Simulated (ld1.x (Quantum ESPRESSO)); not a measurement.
**Transferability test, TM potential for protactinium**

Pa, norm-conserving Troullier–Martins (Kleinman–Bylander form), made with ld1.x (Quantum ESPRESSO) 7.5 (BP86, non-relativistic). Core [Xe] 4f14 5d10, reference 5f1.5 6s2 6p6 6d1.5 7s2 7p0. Waves: 6s (bound): rc 2.80 bohr; 6p (bound): rc 1.85 bohr; 6d (bound): rc 3.00 bohr; 5f (bound): rc 1.80 bohr. Local part: all-electron potential smoothed inside 2.40 bohr (lloc = -2). Core correction: none.

Occupied shells without a wave of their own: 7s. They enter only through the test configuration that unscreens the potential.

Energies are relative to the spin-unpolarised reference configuration 5f1.5 6s2 6p6 6d1.5 7s2 7p0; without spin polarisation the order of configurations can differ from experiment.

```csv
valence configuration,charge,ΔE all-electron (eV),error AE − PS (meV)
5f2 6s2 6p6 6d1 7s2 7p0,0,-2.684,+1.5
5f2 6s2 6p6 6d1 7s1 7p0,+1,3.024,+42
5f2 6s2 6p6 6d0 7s2 7p1,0,0.259,-87
5f1 6s2 6p6 6d2 7s1 7p0,+1,9.362,+14
5f2 6s2 6p6 6d1 7s0 7p2,0,1.485,-12
5f3 6s2 6p6 6d0 7s1 7p0,+1,-0.741,+15
```

Task: What are ΔE and the potential's error for 5f2 6s2 6p6 6d1 7s0 7p0?

Result: ΔE = 13.290 eV all-electron; the error (AE − PS) is +99 meV.

Levels in the configuration 5f2 6s2 6p6 6d1 7s2 7p0:

```json
{"level": "5f", "all-electron (eV)": "-8.561", "pseudo (eV)": "-8.592"}
{"level": "6s", "all-electron (eV)": "-34.976", "pseudo (eV)": "-34.822"}
{"level": "6p", "all-electron (eV)": "-21.741", "pseudo (eV)": "-21.758"}
{"level": "6d", "all-electron (eV)": "-3.867", "pseudo (eV)": "-3.898"}
{"level": "7s", "all-electron (eV)": "-3.528", "pseudo (eV)": "-3.498"}
```

ld1.x printed “convergence not achieved” for 7 of the counted tests; their residual had stalled under 1e-8, short of the target of 1e-14.

Note: ghost state, extra bound levels that the all-electron valence spectrum of the same l lacks: p at -1467.4 eV. A true bound ghost makes a file unfit for plane-wave use.

Time and hardware: the calculation behind this took 3.8 s (wall time) on one thread (processor not recorded).
